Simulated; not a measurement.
Consider the ligand exchange at a B–N bond: `BCBN` + H₂S → `BCBS` + NH₃.

Computed with an electronic-structure code on PBE0-D4/def2-TZVP structures; ΔE is electronic, products minus reactants. CCSD(T)/CBS is the MP2 limit (def2-TZVPP, def2-QZVPP) plus CCSD(T) − MP2 in def2-TZVPP, frozen cores. This one scheme is used for every species. DFT in def2-TZVPP. B3LYP here is the variant with VWN-RPA as its local correlation; programs differ in this. One conformer a species, not always the lowest.

Is it downhill or uphill in electronic energy at CCSD(T)/CBS, and by how much? (An estimate is asked.)

Computed: Uphill: ΔE = +41.6 kJ/mol.

What do these levels give: LDA (SPW92), r2SCAN-D4, B97M-V, ωB97X-V, PBE-QIDH, revPBE, PBE0, B3LYP, r2SCANh, CCSD/def2-SVP, CCSD(T)/def2-SVP, CCSD/CBS(def2)? (Best estimate.)

Computed: LDA (SPW92) 48.4, r2SCAN-D4 40.8, B97M-V 39.4, ωB97X-V 45.0, PBE-QIDH 41.4, revPBE 38.3, PBE0 42.2, B3LYP 48.7, r2SCANh 41.8, CCSD/def2-SVP 55.1, CCSD(T)/def2-SVP 53.5, CCSD/CBS(def2) 44.0 kJ/mol.

Largest T1 diagnostic among the species: 0.014.

At CCSD(T), def2-SVP lies +11.9 kJ/mol from the extrapolated value and def2-TZVPP +1.6 kJ/mol. From BLYP to BHLYP (50 % exact exchange), in def2-TZVPP and without D4, ΔE moves by +3.3 kJ/mol. Leaving LDA and LC-ωPBE aside and taking each functional with its dispersion term where it has one, the values, not all of them listed here, spread over 14.7 kJ/mol, from revPBE-D4 to CAM-B3LYP-D4. LDA lies +7.8 kJ/mol from PBE without D4.

Wall times of runs on species here (3 to 11 atoms): revPBE-D4/def2-TZVPP single point (4 runs), 0.15 to 8.6 s each; B3LYP-D4/def2-TZVPP single point (4 runs), 0.25 to 13 s each; B97M-V/def2-TZVPP single point (4 runs), 0.55 to 24 s each; PBE0-D4/def2-TZVP vibrational analysis (4 runs), 2.9 s to 5.5 min each. They ran on 2 threads of various AMD EPYC, Arm Neoverse and Intel Xeon processors (where recorded). Some hosts were shared, so the times are rough. The program was a development build.
